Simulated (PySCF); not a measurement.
A PySCF script (with the pyscf-properties extension) for the NMR shieldings of SMILES CB(C)C[As]1CC(=O)C1, C$_{6}$H$_{12}$AsBO, on a GFN2-xTB geometry:

```python
import basis_set_exchange as bse
import numpy as np
from pyscf import gto, dft
from pyscf.prop import nmr

atoms = """
C    -1.667208    1.463168    0.248225
B    -1.388254   -0.079624    0.337304
C    -2.208681   -1.135525   -0.501369
C    -0.235876   -0.610893    1.262222
As    1.180509   -1.447388    0.120494
C     2.728664   -0.276082    0.634962
C     2.020542    0.760270   -0.179562
O     1.720946    1.877204    0.167212
C     1.405413   -0.032179   -1.287363
H    -2.397006    1.751894   -0.504608
H    -2.017023    1.845532    1.207348
H    -0.739624    2.001880    0.049773
H    -3.101283   -1.418657    0.057412
H    -1.643246   -2.055520   -0.679775
H    -2.558234   -0.755658   -1.459187
H    -0.582763   -1.416858    1.918564
H     0.230553    0.155078    1.884570
H     3.631426   -0.656091    0.158509
H     2.923790   -0.001650    1.669949
H     0.555022    0.434087   -1.778951
H     2.133413   -0.386046   -2.016795
"""
names = dict.fromkeys(["C", "B", "As", "O", "H"], "pcSseg-1")
basis = {el: gto.basis.parse(bse.get_basis(n, elements=[el], fmt="nwchem")) for el, n in names.items()}
mol = gto.M(atom=atoms, basis=basis, charge=0, verbose=0)
mf = dft.RKS(mol, xc="PBE0")
mf.grids.level = 2
mf.grids.alignment = dft.numint.BLKSIZE   # the property module wants whole blocks of grid points
mf.conv_tol = 1e-9
mf.kernel()

calc = nmr.RKS(mf)   # GIAO
C = mf.mo_coeff
Co = C[:, mf.mo_occ > 0]
resp = mf.gen_response(singlet=True, hermi=2)
def vind(x):   # induced exchange potential for any number of trial vectors
    d = np.einsum("pi,xij,qj->xpq", C, 2 * x.reshape(-1, C.shape[1], Co.shape[1]), Co, optimize=True)
    return np.einsum("xpq,pi,qj->xij", resp(d - d.transpose(0, 2, 1)), C, Co, optimize=True).ravel()
mo1, _ = nmr.rhf.solve_mo1(calc, with_cphf=vind)
sigma = calc.kernel(mo1)
for i, s in enumerate(sigma):   # ppm
    w = np.linalg.eigvalsh((s + s.T) / 2)
    print("%2d %-2s iso %8.1f  s11 %8.1f  s22 %8.1f  s33 %8.1f" % (i, mol.atom_pure_symbol(i), w.mean(), *w))
```

Q: What does it print?

A: 
```
 0 C  iso    169.6  s11    146.1  s22    175.0  s33    187.8
 1 B  iso     16.4  s11    -47.9  s22    -26.3  s33    123.3
 2 C  iso    170.4  s11    155.0  s22    171.5  s33    184.8
 3 C  iso    159.7  s11    127.7  s22    167.8  s33    183.6
 4 As iso   1575.8  s11   1224.9  s22   1510.2  s33   1992.4
 5 C  iso    128.7  s11     78.2  s22    143.8  s33    164.2
 6 C  iso      4.4  s11    -93.6  s22      6.3  s33    100.4
 7 O  iso   -173.6  s11   -528.9  s22   -305.1  s33    313.3
 8 C  iso    133.2  s11     81.5  s22    143.4  s33    174.8
 9 H  iso     30.8  s11     27.0  s22     29.2  s33     36.1
10 H  iso     31.0  s11     26.8  s22     29.0  s33     37.3
11 H  iso     30.0  s11     24.8  s22     29.8  s33     35.5
12 H  iso     31.0  s11     26.7  s22     28.8  s33     37.6
13 H  iso     30.7  s11     26.0  s22     32.2  s33     33.9
14 H  iso     30.7  s11     27.6  s22     28.7  s33     35.8
15 H  iso     30.0  s11     25.9  s22     27.1  s33     36.9
16 H  iso     30.3  s11     26.3  s22     28.2  s33     36.3
17 H  iso     28.5  s11     24.4  s22     25.2  s33     36.0
18 H  iso     28.8  s11     24.1  s22     26.1  s33     36.2
19 H  iso     29.2  s11     24.3  s22     28.4  s33     34.8
20 H  iso     28.7  s11     24.7  s22     25.6  s33     35.9
```

These numbers come from an equivalent density-fitted implementation of the same equations, which agrees with the script to about 0.01 ppm for H and up to a few tenths of a ppm for heavy atoms, so last digits may differ.

Relativistic effects, spin–orbit coupling among them, are left out; they matter for As and for the light atoms bonded to it.

Size and cost of the density-fitted run: 237 basis functions, 110 s wall time on 1 thread of an Arm Neoverse N1, shared host; peak memory 1 GiB.
